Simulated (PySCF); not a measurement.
Geometries of 3 isomers of C2H7NSi, from PBE0-D3(BJ)/def2-SVP geometry optimisation, gas phase in PySCF 2.14.0. One conformer each, no zero-point energy, no frequencies.

Question: Which is lowest in electronic energy at this level?
A.
```xyz
11
angstrom
C     -2.005   -0.097    0.266
N     -0.601   -0.037    0.555
C      0.229    0.018   -0.403
Si     2.076    0.080    0.012
H     -2.431   -1.005    0.724
H     -2.511    0.756    0.748
H     -2.242   -0.093   -0.817
H     -0.121    0.021   -1.463
H      2.506   -1.223    0.604
H      2.345    1.177    0.987
H      2.865    0.323   -1.235
```
B.
```xyz
11
angstrom
C      2.190    0.242    0.310
N      1.146    0.527   -0.336
Si    -0.259   -0.520   -0.507
C     -1.755    0.384    0.158
H      3.027    0.964    0.375
H      2.358   -0.718    0.848
H     -0.418   -0.799   -1.965
H     -0.060   -1.825    0.216
H     -1.650    0.572    1.237
H     -2.671   -0.206   -0.001
H     -1.871    1.352   -0.351
```
C.
```xyz
11
angstrom
C     -2.116   -0.007   -0.438
C     -1.024    0.075    0.332
Si     0.576   -0.797   -0.077
N      1.869    0.355   -0.109
H     -3.053    0.503   -0.185
H     -2.122   -0.594   -1.364
H     -1.075    0.682    1.246
H      0.951   -1.795    0.972
H      0.319   -1.551   -1.354
H      2.825    0.029   -0.020
H      1.819    1.145   -0.744
```

Answer: C. That is `C=C[SiH2]N`, 2.8 kcal/mol below the next.

```csv
SMILES,atoms numbered as above,E (Eh),relative (kcal/mol),relative (kJ/mol),dipole (D)
C=C[SiH2]N,[CH2:1]=[CH:2][SiH2:3][NH2:4],-424.19349,0.0,0.0,1.15
C=N[SiH2]C,[CH2:1]=[N:2][SiH2:3][CH3:4],-424.18896,2.8,11.9,1.13
C/N=C/[SiH3],[CH3:1]/[N:2]=[CH:3]/[SiH3:4],-424.15549,23.8,99.8,1.49
```

As drawn, the lowest has an N–H bond and a C=C bond outside aromatic rings, which the highest lacks; the highest has a C=N bond, which the lowest lacks.

Timing: 3 timed runs behind this (PBE0-D3(BJ)/def2-SVP geometry optimisation; inputs of 11 atoms) took 17 to 37 s of wall time each, on one thread of Arm Neoverse N1 or Arm Neoverse V1 (where recorded). Some hosts were shared with other jobs.
